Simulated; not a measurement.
Am33+, 62 electrons, occupied as [Kr] 4d10 4f14 5s2 (the NIST ground configuration). All-electron calculation, scalar-relativistic Kohn-Sham, PBE, spin-unpolarised, spherical densities, point nucleus. Program: a radial shooting solver on a logarithmic mesh with Libxc functionals.

Normalised radial functions P(r) = r R(r), r in bohr:

r             4f       5p
0.001046  0.0000   0.0079
0.001373  0.0000   0.0121
0.001802  0.0000   0.0186
0.002384  0.0000   0.0288
0.003129  0.0000   0.0438
0.004107  0.0000   0.0662
0.00539   0.0001   0.0989
0.007075  0.0001   0.1453
0.009287  0.0004   0.2082
0.01219   0.0010   0.2882
0.016     0.0026   0.3791
0.021     0.0066   0.4624
0.02757   0.0164   0.5016
0.03618   0.0395   0.4422
0.04788   0.0927   0.2226
0.06284   0.1992  -0.1437
0.08249   0.3955  -0.5347
0.1083    0.7125  -0.6845
0.1421    1.1397  -0.3402
0.1865    1.5795   0.4094
0.2448    1.8469   0.9573
0.3214    1.7661   0.6163
0.4218    1.3307  -0.5297
0.5537    0.7463  -1.4743
0.7326    0.2743  -1.3750
0.9616    0.0611  -0.6442
1.262     0.0067  -0.1447
1.657     0.0003  -0.0133
2.175     0.0000  -0.0004
2.854     0.0000  0.0000

4f: eigenvalue -1388.2 eV, 0 radial nodes, <r> = 0.321 bohr, 90 % of the charge inside 0.489 bohr. 5p (empty): eigenvalue -1076.3 eV, 3 radial nodes at r = 0.0570, 0.162, 0.376 bohr, <r> = 0.623 bohr, 90 % of the charge inside 0.870 bohr.

Run time: the run behind this took 0.21 s of wall time on one thread (processor not recorded).
